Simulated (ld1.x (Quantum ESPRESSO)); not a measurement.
Transferability test, ultrasoft potential for europium

Eu, ultrasoft, made with ld1.x (Quantum ESPRESSO) 7.5 (LDA (PZ), scalar-relativistic). Core [Kr] 4d10 4f7, reference 5s2 5p6 5d0 6s1 6p1. Waves: 5s (bound): rcut 1.75, rcutus 1.95 bohr; 6s (bound): rcut 1.75, rcutus 1.95 bohr; 5p (bound): rcut 2.25, rcutus 3.15 bohr; 6p (bound): rcut 2.25, rcutus 3.15 bohr; 5d (bound, empty): rcut 1.95, rcutus 2.50 bohr; 5d channel at 0.3 Ry: rcut 1.95, rcutus 2.50 bohr. Local part: all-electron potential smoothed inside 2.15 bohr (lloc = -1). Core correction: Bessel-smoothed model core inside 1.20 bohr. Augmentation charge: built from norm-conserving waves at rcut, not smoothed further.

Energies are relative to the spin-unpolarised reference configuration 5s2 5p6 5d0 6s1 6p1; without spin polarisation the order of configurations can differ from experiment.

Its overlap operator is not positive definite in a basis up to 400 Ry (lowest eigenvalue p -0.64), so the file is unfit for use: the generalised eigenproblem breaks down once the basis is large enough, and its test numbers describe a broken file.

```json
{"valence configuration": "5s2 5p6 5d0 6s2 6p0", "charge": "0", "ΔE all-electron (eV)": "-2.602", "error AE − PS (meV)": "-494"}
{"valence configuration": "5s2 5p6 5d0 6s1 6p0", "charge": "+1", "ΔE all-electron (eV)": "3.625", "error AE − PS (meV)": "+88"}
{"valence configuration": "5s2 5p6 5d0 6s0 6p0", "charge": "+2", "ΔE all-electron (eV)": "15.066", "error AE − PS (meV)": "+1299"}
{"valence configuration": "5s2 5p6 5d0.5 6s1.5 6p0", "charge": "0", "ΔE all-electron (eV)": "-1.543", "error AE − PS (meV)": "+89"}
{"valence configuration": "5s2 5p6 5d0 6s1.5 6p0", "charge": "+0.5", "ΔE all-electron (eV)": "-0.117", "error AE − PS (meV)": "-268"}
{"valence configuration": "5s2 5p6 5d1 6s0 6p0", "charge": "+1", "ΔE all-electron (eV)": "5.225", "error AE − PS (meV)": "+1366"}
{"valence configuration": "5s2 5p6 5d0 6s0 6p2", "charge": "0", "ΔE all-electron (eV)": "2.779", "error AE − PS (meV)": "+598"}
```

A Bessel basis up to 400 Ry misses an occupied level by 0.34 Ry, so cutoffs and ghosts were not judged.  The potential misses its own reference levels by up to 1.3 eV, so it is not fit for use.

Timing: the run behind this needed 2.9 s on one thread (processor not recorded).
